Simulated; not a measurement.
A structure relaxed at r2SCAN-D4/def2-SVP, charge 0, doublet:

```xyz
26

Mo   -0.051    0.182   -0.158
O    -0.587   -1.212    1.081
C    -0.930   -1.162    2.437
H    -0.470   -0.288    2.933
H    -0.601   -2.085    2.949
H    -2.028   -1.086    2.560
O     0.719    1.541   -1.283
C     1.280    1.418   -2.559
H     1.852    0.474   -2.647
H     1.953    2.269   -2.764
H     0.489    1.413   -3.334
O     0.358    1.235    1.355
C     1.001    2.489    1.455
H     1.243    2.896    0.460
H     1.930    2.375    2.040
H     0.338    3.191    1.989
O    -1.758    0.295   -0.890
C    -2.920   -0.489   -0.771
H    -3.200   -0.887   -1.761
H    -3.748    0.138   -0.398
H    -2.751   -1.330   -0.076
O     1.245   -1.003   -0.846
C     1.584   -2.328   -0.503
H     2.622   -2.355   -0.127
H     1.526   -2.961   -1.406
H     0.904   -2.727    0.268
```

Question: Give its formula, name or SMILES.

Answer: Mo(OMe)5 (C5H15MoO5).

Question: Summarise the bond lengths by kind (pairs closer than 1.2 times the sum of covalent radii, bridged metal pairs left out).

Answer: 5 × C–O 1.40 to 1.41 Å; 5 × Mo–O 1.86 to 1.94 Å; 15 × C–H 1.10 to 1.11 Å. The metal has 5 neighbours: O 1.94 Å, O 1.92 Å, O 1.89 Å, O 1.86 Å, O 1.89 Å.

In the def2 sets Mo takes a core potential; there is no spin–orbit coupling. The relaxation made no stability test and no search for a lower SCF solution. No other spin state of charge 0 was run.

Timing: the r2SCAN-D4/def2-SVP relaxation behind this (26 atoms in its input) took 4 min (wall time) on 4 threads of Arm Neoverse V1. The command was `dft run in.yaml --threads 4 --pin off --events-out ev --progress --plain --max-ram 6963MiB`. The host was shared, and the program was a development build.
